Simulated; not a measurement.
The numbers below are computed, except where a source is named.
Th3+, 87 electrons, occupied as [Rn] 5f1. Code: a radial shooting solver on a logarithmic mesh with Libxc functionals. Model: Dirac Kohn-Sham, PBE, spin-unpolarised, spherical densities, point nucleus; open shells fill j = l - 1/2 first.

Unscreened Slater integrals over Kohn-Sham orbitals (cm^-1). Large and small components are both included. Empty in this configuration: 5f7/2.

integral,value
"F0(5f5/2,5f5/2)",127650
"F2(5f5/2,5f5/2)",62501
"F4(5f5/2,5f5/2)",40239
"F0(5f5/2,6p3/2)",110770
"F2(5f5/2,6p3/2)",52069
"G2(5f5/2,6p3/2)",38518
"G4(5f5/2,6p3/2)",27864
"F0(5f5/2,6p1/2)",119190
"G2(5f5/2,6p1/2)",47029
"F0(5f5/2,6s1/2)",126820
"G3(5f5/2,6s1/2)",43860
"F0(5f5/2,5f7/2)",126180
"F2(5f5/2,5f7/2)",61728
"F4(5f5/2,5f7/2)",39720
"G2(5f5/2,5f7/2)",61678
"G4(5f5/2,5f7/2)",39694
"G6(5f5/2,5f7/2)",28905
"F0(6p3/2,6p3/2)",102160
"F2(6p3/2,6p3/2)",56202
"F0(6p3/2,6p1/2)",107600
"G2(6p3/2,6p1/2)",56324
"F0(6p3/2,6s1/2)",112090
"G1(6p3/2,6s1/2)",67345
"F0(6p3/2,5f7/2)",109910
"F2(6p3/2,5f7/2)",52164
"G2(6p3/2,5f7/2)",39311
"G4(6p3/2,5f7/2)",28325
"F0(6p1/2,6p1/2)",114480
"F0(6p1/2,6s1/2)",120340
"G1(6p1/2,6s1/2)",82589
"F0(6p1/2,5f7/2)",118090
"G4(6p1/2,5f7/2)",33657
"F0(6s1/2,6s1/2)",127530
"F0(6s1/2,5f7/2)",125490
"G3(6s1/2,5f7/2)",43891
"F0(5f7/2,5f7/2)",124750
"F2(5f7/2,5f7/2)",61016
"F4(5f7/2,5f7/2)",39250
"F6(5f7/2,5f7/2)",28575

The calculation behind this took 0.2 s on one thread (processor not recorded).
